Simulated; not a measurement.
Reactions of GeH6O2Si (`O[SiH2][GeH2][OH]`).

Isolated molecules relaxed with PBE0-D4/def2-TZVP; ΔE leaves out vibrations. CCSD(T)/CBS is the MP2 limit (def2-TZVPP, def2-QZVPP) plus CCSD(T) − MP2 in def2-TZVPP, frozen cores. This one scheme is used for every species. Double bonds are as drawn, so ΔE can hold a change between cis and trans. Functionals use def2-TZVPP. B3LYP here is the variant with VWN-RPA as its local correlation; programs differ in this. For Br, Ge, Se outer-core shells are correlated without core-valence functions, which leaves a few kJ/mol of doubt a bond. Scalar relativity is left out up to krypton. Each species was taken in one conformer, which may not be the lowest.

```
                                                                           reaction  HF/CBS(def2) (eV)  B2PLYP (eV)  ωB97M-V (eV)  B3LYP-D4 (eV)  CCSD(T)/CBS(def2) (eV)
                       `O[SiH2][GeH2][OH]` + `NC=O` → `[NH2][GeH2][SiH2]O` + `O=CO`               0.40         0.23          0.16           0.23                    0.17
          `O[SiH2][GeH2][OH]` + `C[SiH](F)CS` → `[OH][GeH2][SiH2]S` + `C[SiH](F)CO`               0.91         0.82          0.79           0.78                    0.82
        `O[SiH2][GeH2][OH]` + `N[Si]1(F)CS1` → `[OH][GeH2][SiH](O)F` + `N[SiH]1CS1`              -0.07        -0.12         -0.13          -0.12                   -0.13
`O[SiH2][GeH2][OH]` + `F[SiH](F)O[SiH3]` → `O[SiH2]O[SiH](F)F` + `[OH][GeH2][SiH3]`              -0.32        -0.35         -0.36          -0.34                   -0.36
                   `O[SiH2][GeH2][OH]` + `CCCCCCC` → `O[SiH2][GeH3]` + `CCCCC(O)CC`               0.98         0.92          0.82           0.87                    0.86
     `O[SiH2][GeH2][OH]` + `O=C1C[SiH]1O` → `O=C1C[SiH]1[SiH2]O` + `[OH][GeH2][OH]`               0.51         0.49          0.52           0.51                    0.47
    `O[SiH2][GeH2][OH]` + `CN(C)[SiH](O)O` → `[OH][GeH2][SiH](O)O` + `CN(C)[SiH2]O`               0.08        -0.01         -0.02          -0.01                    0.00
            `O[SiH2][GeH2][OH]` + `N=C(O)CBr` → `N=[C](O)[GeH2][OH]` + `O[SiH2]CBr`              -0.01        -0.04         -0.04           0.01                   -0.03
                         `O[SiH2][GeH2][OH]` + H₂Se → `O[SiH2][SeH]` + `[OH][GeH3]`              -0.74        -0.68         -0.69          -0.63                   -0.68
              `O[SiH2][GeH2][OH]` + `F/C=C/Cl` → `O[SiH2]/C=C/Cl` + `[OH][GeH2][F]`              -1.93        -1.82         -1.77          -1.71                   -1.82
```

Largest T1 diagnostic: 0.017, for `O=C1C[SiH]1[SiH2]O`.

Wall-clock times of runs on species here (3 to 24 atoms): PBE0-D4/def2-TZVPP single point (31 runs), 0.3 to 7 s each on 2 to 4 threads, plus one NVIDIA H100 GPU for 3 of the runs; wB97M-V/def2-TZVPP single point (31 runs), 0.9 to 21 s each on 2 to 4 threads, plus one NVIDIA H100 GPU for 3 of the runs; MP2/def2-QZVPP single point (26 runs), 5 to 39 s each on 2 to 4 threads, plus one NVIDIA H100 GPU for 4 of the runs; PBE0-D4/def2-TZVP vibrational analysis (17 runs), 4.5 s to 4 min each on 2 to 4 threads. They ran on various AMD EPYC, Arm Neoverse and Intel Xeon processors (where recorded). Some hosts and some GPUs were shared, and the program was a development build.
